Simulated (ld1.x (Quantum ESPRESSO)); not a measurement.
# Cutoff test, Cu (Z = 29), TM

Cu, norm-conserving Troullier–Martins (Kleinman–Bylander form), made with ld1.x (Quantum ESPRESSO) 7.5 (PBE, scalar-relativistic). Core [Ne] 3s2, reference 3p6 3d10 4s1 4p0. Waves: 3p (bound): rc 1.10 bohr; 3d (bound): rc 0.85 bohr; 4s (bound): rc 2.20 bohr. Local part: the s channel. Core correction: none.

The pseudo-atom Hamiltonian at the reference potential is diagonalised in spherical Bessel functions j_l(qr) that vanish at 20 bohr, with q² up to the cutoff. All-electron valence levels (Ry): 3p -5.3024, 4p -0.0512, 3d -0.3703, 4s -0.3388.

Problem. How do the lowest levels (Ry) of each channel move with the cutoff, and are there ghosts?

Solution.

```
cutoff (Ry)     p #1     p #2    p #3     d #1     s #1    s #2    f #1    f #2  Σ f·Δε (mRy)
          8  -0.2522   0.0272  0.1200   0.0632  -0.3342  0.0086  0.1122  0.2399       34639.3
         18  -1.6746  -0.0131  0.0733   0.0632  -0.3374  0.0082  0.1122  0.2399       26101.9
         35  -4.4554  -0.0283  0.0648   0.0632  -0.3387  0.0081  0.1122  0.2399        9415.6
         55  -5.1783  -0.0303  0.0638   0.0632  -0.3388  0.0081  0.1122  0.2399        5077.6
         90  -5.3007  -0.0306  0.0637   0.0629  -0.3388  0.0081  0.1122  0.2399        4340.4
        140  -5.3020  -0.0306  0.0637  -0.0314  -0.3388  0.0081  0.1122  0.2399        3389.9
        230  -5.3025  -0.0306  0.0637  -0.3604  -0.3388  0.0081  0.1122  0.2399          96.7
        400  -5.3025  -0.0306  0.0637  -0.3701  -0.3388  0.0081  0.1122  0.2399           0.0
```

Result: no extra level below or beside the all-electron valence levels (p, d, s, f tested); 10 mRy is reached at 300 Ry and 1 mRy at over 300 Ry.

Its largest configuration-test error is -2741 meV.

Timing: the calculation behind this took 2.9 s of wall time on one thread (processor not recorded).
